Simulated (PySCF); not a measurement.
## Unknown compound

Molecular formula: C4H13FOSi3. Simulated spectra:

$^{1}$H NMR (400 MHz, computed): δ 5.78 (m, 2H), 5.15 (m, 1H), 4.29 (m, 2H), 4.11 (s, 3H), 3.47 (t, 2H), 0.33 (t, 3H).

$^{13}$C{$^{1}$H} NMR (computed): δ 183.6 (C), 105.9 (CH), 55.4 (CH2), -8.6 (CH3).

PySCF 2.14 calculation with σ from GIAO-PBE0/pcSseg-1 and GFN2-xTB geometry; no solvent, fast rotation and ring inversion assumed for equivalent nuclei, non-relativistic, one computed conformer.

δ = σ(ref) − σ, references computed at the same level: $^{1}$H and $^{13}$C against TMS.

Problem. Choose the structure that fits.
A. CO[SiH2]/C(=C\F)[SiH2][SiH2]C
B. C=C(F)[SiH2]O[SiH2][SiH](C)C
C. C[SiH2]CO/C([SiH3])=C\[SiH2]F

Solution. C. 

- Rings plus π bonds: 1 (no ring in the answer).
- 4 carbon signals for 4 carbons: no two carbons are equivalent.
- Carbon types of the structure: 1 × C, 1 × CH, 1 × CH2, 1 × CH3, leaving 7 H on heteroatoms.
- δC 183.6: alkene carbon bearing oxygen; an sp2 carbon further deshielded by the attached heteroatom.
- δC 105.9: β carbon of an enol-ether or enamine type C=C; the O or N lone pair pushes π density onto this β carbon and shields it.
- δC 55.4: sp3 CH2 bonded to O and Si; pulled downfield by the heteroatom.
- δC -8.6: methyl carbon bonded to Si; an electropositive neighbour leaves it electron-rich and shielded.
- δH 0.33: hydrogen on a methyl carbon bonded to Si; an electropositive neighbour shields it, as in TMS itself.

The others: CO[SiH2]/C(=C\F)[SiH2][SiH2]C has carbons computed at 169.5, 107.6, 53.7, -9.7, with a different DEPT pattern; C=C(F)[SiH2]O[SiH2][SiH](C)C would give 3 carbon signals, not 4.

Splittings by $^{19}$F in the carbon and heteronuclear signals aren't shown, as no couplings were computed. Shifts are as computed. Against solution values, carbons near 30 ppm lie about +3 ppm off and those near 130 ppm about +5 ppm. Of 1211 compounds with measured shifts, 218 miss one by over three times the rms of a fit or turn the order of signals round; such compounds aren't used in these exercises. Multiplicities follow the n + 1 count of equivalent neighbours, as no J values were calculated; m marks all less simple cases, F and P coupling included.

Time and hardware: 3 timed runs behind this (PBE0/pcSseg-1 NMR shielding; inputs of 22 atoms) took 66 s to 1.7 min of wall time each, on one thread of Arm Neoverse V1 or Intel Xeon at 2.7 GHz. The hosts were shared, so the times are rough.
